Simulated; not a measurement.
Sg3+, 103 electrons, occupied as [Rn] 5f14 6d3. All-electron calculation, Dirac Kohn-Sham, PBE, spin-unpolarised, spherical densities, point nucleus; open shells fill j = l - 1/2 first. Program: a radial shooting solver on a logarithmic mesh with Libxc functionals.

Unscreened Slater integrals over Kohn-Sham orbitals (eV). Large and small components are both included. Empty in this configuration: 6d5/2.

integral,value
"F0(6d3/2,6d3/2)",12.702
"F2(6d3/2,6d3/2)",6.8012
"F0(6d3/2,5f7/2)",15.748
"F2(6d3/2,5f7/2)",4.9152
"G3(6d3/2,5f7/2)",1.7937
"G5(6d3/2,5f7/2)",1.3927
"F0(6d3/2,5f5/2)",15.802
"F2(6d3/2,5f5/2)",4.7925
"G1(6d3/2,5f5/2)",2.0166
"G3(6d3/2,5f5/2)",1.6691
"F0(6d3/2,6p3/2)",14.361
"F2(6d3/2,6p3/2)",7.2609
"G1(6d3/2,6p3/2)",8.6086
"G3(6d3/2,6p3/2)",5.3848
"F0(6d3/2,6d5/2)",12.354
"F2(6d3/2,6d5/2)",6.6014
"G2(6d3/2,6d5/2)",6.5770
"G4(6d3/2,6d5/2)",4.4005
"F0(5f7/2,5f7/2)",28.180
"F2(5f7/2,5f7/2)",14.162
"F4(5f7/2,5f7/2)",9.3414
"F6(5f7/2,5f7/2)",6.8996
"F0(5f7/2,5f5/2)",28.554
"F2(5f7/2,5f5/2)",14.350
"F4(5f7/2,5f5/2)",9.4696
"G2(5f7/2,5f5/2)",14.316
"G4(5f7/2,5f5/2)",9.4512
"G6(5f7/2,5f5/2)",6.9835
"F0(5f7/2,6p3/2)",20.078
"F2(5f7/2,6p3/2)",8.0853
"G2(5f7/2,6p3/2)",4.2594
"G4(5f7/2,6p3/2)",3.2967
"F0(5f7/2,6d5/2)",15.014
"F2(5f7/2,6d5/2)",4.4201
"F4(5f7/2,6d5/2)",2.2063
"G1(5f7/2,6d5/2)",1.7969
"G3(5f7/2,6d5/2)",1.5004
"G5(5f7/2,6d5/2)",1.1756
"F0(5f5/2,5f5/2)",28.943
"F2(5f5/2,5f5/2)",14.560
"F4(5f5/2,5f5/2)",9.6161
"F0(5f5/2,6p3/2)",20.193
"F2(5f5/2,6p3/2)",7.9586
"G2(5f5/2,6p3/2)",4.0012
"G4(5f5/2,6p3/2)",3.1280
"F0(5f5/2,6d5/2)",15.060
"F2(5f5/2,6d5/2)",4.3037
"F4(5f5/2,6d5/2)",2.1158
"G1(5f5/2,6d5/2)",1.6312
"G3(5f5/2,6d5/2)",1.3928
"G5(5f5/2,6d5/2)",1.0993
"F0(6p3/2,6p3/2)",17.140
"F2(6p3/2,6p3/2)",9.4009
"F0(6p3/2,6d5/2)",13.826
"F2(6p3/2,6d5/2)",6.7846
"G1(6p3/2,6d5/2)",7.6911
"G3(6p3/2,6d5/2)",4.8231
"F0(6d5/2,6d5/2)",12.039
"F2(6d5/2,6d5/2)",6.4538
"F4(6d5/2,6d5/2)",4.3159

The calculation behind this needed 0.22 s (wall time) on one thread (processor not recorded).
